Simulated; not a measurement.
The numbers below are computed, except where a source is named.
Ca I, configuration [Ar] 4s2.

Code: a radial shooting solver on a logarithmic mesh with Libxc functionals. Model: scalar-relativistic Kohn-Sham, PBEsol, spin-polarised, spherical densities, finite nucleus; Fermi nuclear charge, rms radius 3.4776 fm.

Energy parts (hartree):
total: -679.46720
kinetic: 683.98056
electron-nucleus: -1614.65618
Hartree: 286.30843
exchange-correlation: -35.10001

Orbitals (lengths in bohr, moments of r in powers of bohr):
orbital,occ.,eigenvalue (hartree),<1/r>
1s,2,-144.9407,19.72
2s,2,-15.20546,4.042
2p,6,-12.29158,3.947
3s,2,-1.72567,1.209
3p,6,-1.02712,1.077
4s,2,-0.13836,0.3214

The highest occupied level is 4s at -3.765 eV. The density falls to 0.001 e/bohr^3 at r = 5.09 bohr.

The calculation behind this took 0.1 s on one thread (processor not recorded).
